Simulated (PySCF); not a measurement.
# Radial density of Sg(64+) (seaborgium, charge +64)

UHF, [Kr] 4d6, high-spin 5D determinant. Computed with PySCF 2.14 in an uncontracted even-tempered set (17 s from 11 bohr⁻², ratio 2.5; 14 p from 14 bohr⁻², ratio 2.5; 8 d from 14 bohr⁻², ratio 2.5; 4 f from 61 bohr⁻², ratio 2.7; 3 g from 92 bohr⁻², ratio 2.7), with scalar relativity by spin-free X2C-1e.

| r (bohr) | 4πr²ρ (e/bohr) | 4πr²(ρα − ρβ) |
| --- | --- | --- |
| 0.00965 | 151.0 | 0.0091 |
| 0.0162 | 144.8 | 0.1156 |
| 0.0273 | 207.6 | 0.9784 |
| 0.0459 | 188.7 | 4.9647 |
| 0.0772 | 183.5 | 8.8171 |
| 0.130 | 145.8 | -0.0570 |
| 0.218 | 85.01 | 18.6560 |
| 0.367 | 23.81 | 6.9746 |
| 0.618 | 0.1955 | 0.0762 |

Densities and radii are taken from the X2C orbitals without a picture-change correction, which distorts them close to the nucleus.

Spin-orbit coupling is strong in this species (close to jj coupling), so the high-spin LS determinant is a model state, not a physical level.

Task: Where is the radial spin density 4πr²(ρα − ρβ) most negative, and why is it negative at all?

Result: Around r = 0.130 bohr, down to -0.0570 e/bohr: exchange with the open shell polarises the paired shells in an unrestricted calculation.
